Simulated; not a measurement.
Energy profile

The step: C₂H₇AlO ([CH3][CH2][AlH][OH]) → AlHO ([O][AlH]) + C₂H₆ (CC); bonds formed: C2–H5; bonds broken: Al1–C2, O4–H5 (atoms numbered as in the saddle structure below).

```xyz
11
angstrom
Al -0.1029 -0.5752 1.6553
C -0.0976 0.6955 -0.0966
C 0.0331 -0.2596 -1.2793
O 1.3654 0.0044 2.0707
H 0.8298 0.5739 0.8464
H -1.3853 -1.4782 1.7635
H -1.1541 0.8987 0.1495
H 0.2961 1.6867 -0.3388
H 1.0849 -0.4261 -1.5197
H -0.4616 0.1224 -2.1755
H -0.4077 -1.2428 -1.0756
```

Electronic energies by CCSD(T) at an estimated basis limit (MP2 extrapolated from triple and quadruple zeta, plus CCSD(T) − MP2 in triple zeta), on PBE0-D4/def2-TZVP structures; C₂H₇AlO, singlet; no counterpoise correction. Computed with an electronic-structure code (basis: def2-TZVPP and def2-QZVPP); correlated methods freeze the cores. Extrapolation: Hartree–Fock as exp(−7.88 √X), correlation as X^−2.97.

(1) Give the profile in kJ/mol, counted from the start structure. (Judge from chemistry; the value comes from the calculation.)

T1 diagnostic: at most 0.031. The T1 diagnostic is large here, which may signal multireference character or strong orbital relaxation, so CCSD(T) is less sure.

Results:

(1) The calculation gives:
| point | kJ/mol |
| --- | --- |
| start structure | 0.0 |
| saddle | 274.0 |
| end structure | 204.1 |
| separated: AlHO (linked as [O][AlH]; Al1, O4, H6; singlet) + C₂H₆ (linked as [CH3][CH3]; C2, C3, H5, H7, H8, H9, H10, H11; singlet) | 212.8 |

For scale, one of the runs: CCSD(T)/def2-TZVPP, 233 basis functions, launched by `dft run in.yaml --threads 4 --pin off --events-out ev --progress --plain --max-ram 9574MiB`. The run took 98 s on 4 CPU threads of an AMD EPYC (shared host), with 4.1 GiB of host memory at its peak.
